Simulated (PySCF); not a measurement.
Structure from NMR data

An unknown has the formula C$_{7}$H$_{8}$N$_{2}$. Its calculated NMR data are:

1H NMR (400 MHz, computed): δ 11.66 (br s, 1H), 8.30 (s, 1H), 7.54 (m, 1H), 7.15 (d, 1H), 6.76 (d, 1H), 6.63 (s, 1H), 3.54 (br s, 2H).

13C{1H} NMR (computed): δ 171.8, 153.2, 139.1, 135.4, 119.7, 119.2, 115.6.

PySCF 2.14 calculation with GIAO PBE0/pcSseg-1 shieldings and coordinates at the GFN2-xTB level; equivalent nuclei averaged, no solvent, one computed conformer, relativity neglected.

Shifts are taken against calculated references (same method and geometry level): 1H, 13C against TMS.

Q: Which candidate is it?
A. C#Cc1c(C)cnn1C
B. C/N=C\c1ccncc1
C. C#CCn1ccc(C)n1
D. [H]/N=C\Cc1ccccn1
E. [H]/N=C\c1cccc(N)c1

A: E. 

1. Rings plus π bonds: 5 (1 ring in the answer).
2. 7 carbon signals for 7 carbons: no two carbons are equivalent.
3. Carbon types of the structure: 2 × C, 5 × CH, leaving 3 H on heteroatoms.
4. δC 171.8: C=N carbon.
5. δC 153.2: aromatic carbon bearing nitrogen; the electronegative substituent deshields the carbon that carries it.
6. δC 139.1: substituted aromatic carbon.
7. δC 135.4, 119.7, 119.2, 115.6: aromatic CH.
8. δH 11.66: hydrogen on an imine nitrogen; labile proton, position sensitive to the medium.

The others: [H]/N=C\Cc1ccccn1 would give 6 signals for carbon-bound and other non-exchanging H, not 5; C#CCn1ccc(C)n1 has carbons computed at 151.0, 133.5, 113.2, 84.7, 80.6, 43.2, 15.9, with a different DEPT pattern; C#Cc1c(C)cnn1C would give 4 signals for carbon-bound and other non-exchanging H, not 5; C/N=C\c1ccncc1 would give 5 carbon signals, not 7.

OH/NH shifts are gas-phase values; hydrogen bonding in solution moves them, usually downfield. Shifts are as computed. Against solution values, carbons near 30 ppm lie about +3 ppm off and those near 130 ppm about +5 ppm. Of 1211 compounds with measured shifts, 218 miss one by over three times the rms of a fit or turn the order of signals round; such compounds aren't used in these exercises. Multiplicities follow the n + 1 count of equivalent neighbours, as no J values were calculated; m marks all less simple cases, F and P coupling included.

Cost: 5 timed runs behind this (PBE0/pcSseg-1 NMR shielding; inputs of 17 atoms) took 22 to 78 s of wall time each (median 29 s), on one thread of Arm Neoverse V1 or Intel Xeon Platinum 8375C (where recorded). Some hosts were shared with other jobs.
